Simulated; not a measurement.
Results of a calculation; reference values are marked as such.
Species: Nb2+. Configuration: [Kr] 4d2.5 5d0.5 (fractional occupations, a model configuration).

Code: a radial shooting solver on a logarithmic mesh with Libxc functionals. Model: Dirac Kohn-Sham, PBEsol, spin-unpolarised, spherical densities, finite nucleus; open shells fill j = l - 1/2 first; Fermi nuclear charge, rms radius 4.324 fm.

Energy parts (eV):
part                       energy
total                 -103864.610
kinetic                107505.922
electron-nucleus      -250086.520
Hartree                 41876.000
exchange-correlation    -3160.012

Orbitals (lengths in bohr, moments of r in powers of bohr):
| orbital | occ. | eigenvalue (eV) | <r^2> |
|---|---|---|---|
| 1s1/2 | 2 | -18808.50 | 0.001759 |
| 2s1/2 | 2 | -2648.873 | 0.02941 |
| 2p1/2 | 2 | -2433.145 | 0.02225 |
| 2p3/2 | 4 | -2337.464 | 0.02363 |
| 3s1/2 | 2 | -459.4106 | 0.2254 |
| 3p1/2 | 2 | -378.1993 | 0.2245 |
| 3p3/2 | 4 | -362.6912 | 0.2352 |
| 3d3/2 | 4 | -219.1547 | 0.2242 |
| 3d5/2 | 6 | -216.2662 | 0.2277 |
| 4s1/2 | 2 | -79.1864 | 1.503 |
| 4p1/2 | 2 | -56.5658 | 1.827 |
| 4p3/2 | 4 | -54.4008 | 1.912 |
| 4d3/2 | 2.5 | -21.9453 | 3.750 |
| 4d5/2 | 0 | -21.7300 | 3.808 |
| 5d3/2 | 0.5 | -7.7620 | 32.11 |
| 5d5/2 | 0 | -7.7351 | 32.34 |

The highest occupied level is 5d3/2 at -7.762 eV. The configuration is held as typed, so some empty levels lie below it. The electron density at the nucleus is 8.236e+04 e/bohr^3. The density falls to 0.001 e/bohr^3 at r = 3.72 bohr. Summed over all electrons, <r^2> = 44.04 bohr^2, which gives a Langevin (diamagnetic) susceptibility term of -34.9 x 10^-6 cm^3/mol.

Timing: the run behind this took 0.16 s on one thread (processor not recorded).
